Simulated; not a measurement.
Consider the cleavage of the Si–Sn bond: `[BH2][SnH]([CH3])[SiH3]` + `C[O][Sc]([OH])[Cl]` → `C[O][Sc]([Cl])[O][SiH3]` + `[BH2][SnH2][CH3]`.

Isolated molecules relaxed with PBE0-D4/def2-TZVP; ΔE leaves out vibrations. CBS: MP2 limit from def2 TZ/QZ plus the TZ coupled-cluster correction, frozen cores. Functionals use def2-TZVPP. Elements past krypton have def2 core potentials. For Sc, Sn outer-core shells are correlated without core-valence functions, which leaves a few kJ/mol of doubt a bond. Scalar relativity is left out up to krypton. Each species was taken in one conformer, which may not be the lowest.

```csv
level,ΔE (kcal/mol)
PBE-D4,-13.1
r2SCAN-D4,-17.5
B2PLYP,-19.7
PBE,-13.6
HF/def2-TZVPP,-26.0
SCS-MP2/def2-TZVPP,-21.1
CCSD(T)/def2-TZVPP,-19.4
SCS-MP2/def2-QZVPP,-20.9
```

Question: What does CCSD(T)/CBS give? (Estimate.)

Answer: the program gave: -18.5 kcal/mol. The listed levels differ from it by 5.4, 1.0, -1.2, 4.9, -7.5, -2.6, -0.9, -2.4 kcal/mol.

Largest T1 diagnostic among the species: 0.015.

In def2-TZVPP, CCSD(T) changes the Hartree–Fock value by +6.6 kcal/mol (the triples alone add +0.9 kcal/mol) and MP2 changes it by +6.8 kcal/mol. From PBE to PBE0 (25 % exact exchange), in def2-TZVPP and without D4, ΔE moves by −1.9 kcal/mol.

CCSD(T)/CBS has its own doubt, a few kJ/mol and more with outer-core shells, so smaller differences from it don't rank the levels.

Wall times of runs on species here: PBE0-D4/def2-TZVP vibrational analysis (3 runs), 2.1 to 3.1 min each. They ran on 2 to 4 threads of various AMD EPYC, Arm Neoverse and Intel Xeon processors, plus one NVIDIA H100 GPU for one of the runs. Shared hosts and GPUs; development build.
